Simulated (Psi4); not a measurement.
HgI (SMILES [I][Hg]), doublet, geometry from GFN2-xTB (such geometries of metal compounds can be far from the true shape) (the spin is typed, not shown lowest) (core potentials on Hg, I). Base run: CAM-B3LYP/def2-SV(P) run with Psi4 1.11.

Input for Psi4:
```
memory 2 GB

molecule mol {
0 2
Hg   -0.000000   -0.000000   -1.184662
I     0.000000    0.000000    1.788169
}

set {
  basis def2-sv(p)
  reference uks
}

energy('cam-b3lyp')
print_variables()
```

The base run was repeated with changes; each row names its change, and settings that it needs were set with it.

```json
[
 {"change": "base", "ΔE vs base (kcal/mol)": "0.000", "<S^2>": "0.759", "SCF cycles": "11", "dipole (D)": "2.35"},
 {"change": "charge = 0; multiplicity = 4", "ΔE vs base (kcal/mol)": "126.1", "<S^2>": "3.754", "SCF cycles": "9", "dipole (D)": "3.39"},
 {"change": "charge = 0; multiplicity = 6", "ΔE vs base (kcal/mol)": "…", "<S^2>": "…", "SCF cycles": "9", "dipole (D)": "…"},
 {"change": "charge = 1; multiplicity = 3", "ΔE vs base (kcal/mol)": "…", "<S^2>": "…", "SCF cycles": "9", "dipole (D)": "-"},
 {"change": "charge = 1; multiplicity = 1", "ΔE vs base (kcal/mol)": "214.1", "<S^2>": "0.000", "SCF cycles": "10", "dipole (D)": "-"},
 {"change": "charge = 2; multiplicity = 2", "ΔE vs base (kcal/mol)": "567.2", "<S^2>": "0.793", "SCF cycles": "11", "dipole (D)": "-"},
 {"change": "charge = -1; multiplicity = 1", "ΔE vs base (kcal/mol)": "-64.0", "<S^2>": "0.000", "SCF cycles": "9", "dipole (D)": "-"}
]
```

### Question
Fill in the missing entries.

### Answer

- charge = 0; multiplicity = 6, ΔE vs base (kcal/mol): 304.1
- charge = 0; multiplicity = 6, <S^2>: 8.754
- charge = 0; multiplicity = 6, dipole (D): 11.71
- charge = 1; multiplicity = 3, ΔE vs base (kcal/mol): 216.1
- charge = 1; multiplicity = 3, <S^2>: 2.007

Open shells are given as the SCF converged; they aren't shown to be the lowest states, and a large step between rows can be another state.

All states are at the same geometry, so the differences are vertical. Another spin state of an ion may lie lower. Anions depend strongly on diffuse functions, and one that lies above the neutral species isn't bound at this level. A row whose <S^2> is well above S(S+1) is a mixture of spin states.
